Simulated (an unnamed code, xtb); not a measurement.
**Ranking isomers of CH8BNO**

7 gas-phase structures of CH8BNO, found in a search over its isomers (lower ones may exist). Each was relaxed with GFN2-xTB; where two conformers were screened, the lower at r2SCAN-D4/def2-SVP is listed:

A. `NC[BH2-][OH2+]`, a singlet
B. a singlet given by its coordinates
C. `[BH3-][OH+]CN`, a singlet
D. `[BH3-][NH2+]CO`, a singlet
E. a singlet given by its coordinates
F. `CO[BH2-][NH3+]`, a singlet
G. `[NH3+][BH2-]CO`, a singlet

B (Å):

```xyz
12

C    -0.5034   -0.7542   -0.1268
B    -0.2103    0.8237   -0.3334
N    -0.7245    1.0940   -2.0410
O     1.1322    1.2459   -0.3357
H    -0.2957   -1.0476    0.8999
H    -1.5420   -1.0145   -0.3220
H     0.1177   -1.3840   -0.7664
H    -0.9192    1.5883    0.2340
H    -0.4067    2.0278   -2.2693
H    -0.2790    0.4126   -2.6442
H    -1.7317    1.0268   -2.1095
H     1.7429    0.5280   -0.4986
```

Close contacts (Å): C1–B2 1.62, B2–N3 1.80, B2–O4 1.41, C1–H5 1.09, C1–H6 1.09, C1–H7 1.09, B2–H8 1.19, N3–H9 1.01, N3–H10 1.01, N3–H11 1.01, O4–H12 0.96.

E (Å):

```tsv
atom	x (Å)	y (Å)	z (Å)
C	0.9758	-2.1886	-0.3226
B	1.1834	0.5225	-0.5256
N	0.6812	-0.9221	0.3309
O	0.6815	1.5708	0.2873
H	2.0525	-2.2738	-0.4560
H	0.5123	-2.1909	-1.3064
H	0.6140	-3.0465	0.2502
H	-0.3182	-0.7770	0.4354
H	1.1078	-0.8739	1.2515
H	0.5907	0.4274	-1.5510
H	2.3718	0.4021	-0.5898
H	1.3286	1.8979	0.9087
```

Close contacts (Å): C1–N3 1.46, B2–N3 1.75, B2–O4 1.42, C1–H5 1.09, C1–H6 1.09, C1–H7 1.09, B2–H10 1.19, B2–H11 1.20, N3–H8 1.02, N3–H9 1.02, O4–H12 0.95.

Question: Estimate their order in r2SCAN-D4/def2-SVP energy at these geometries, lowest first.

Answer: Calculated order at r2SCAN-D4/def2-SVP: B (0.000), E (0.613), F (0.807), G (1.582), A (1.735), D (1.977), C (2.618) eV.

Energies above the lowest of each column, in eV; the last columns are at B3LYP-D3(BJ)/def2-SVP geometries and were run for some of them only (a dash: not run or not comparable):

| structure | GFN2-xTB | HF/STO-3G | r2SCAN-D4/def2-SVP | B3LYP-D3(BJ)/def2-SVP | CCSD(T)/def2-SVP + ΔMP2/def2-TZVPP |
| --- | --- | --- | --- | --- | --- |
| B | 0.131 | 0.000 | 0.000 | 0.000 | 0.000 |
| E | 0.000 | 0.369 | 0.613 | 0.559 | 0.600 |
| F | 0.297 | 0.354 | 0.807 | 0.761 | – |
| G | 1.059 | 1.179 | 1.582 | – | – |
| A | 1.188 | 1.142 | 1.735 | – | – |
| D | 0.860 | 1.514 | 1.977 | – | – |
| C | 1.268 | 1.714 | 2.618 | – | – |

CCSD(T)/def2-SVP + ΔMP2/def2-TZVPP puts B lowest of those it was run on; GFN2-xTB picks E. Some further structures that were screened fall inside this span and aren't listed. Flexible structures stand in one conformer each, not always the lowest. Frequencies (B3LYP-D3(BJ)/def2-SVP) were run for B, E alone. ΔMP2 is the change of the MP2 energy from the smaller to the larger basis.

Over these structures GFN2-xTB departs from r2SCAN-D4/def2-SVP by 0.335 eV on average once a common shift is removed. The r2SCAN-D4/def2-SVP energy: about 1.6 s on a shared host (unnamed code, xtb 6.7.1).

Hardware used for the timed runs behind this: 2 threads of Arm Neoverse V1. The machines were shared with other jobs. The unnamed code was a development build.
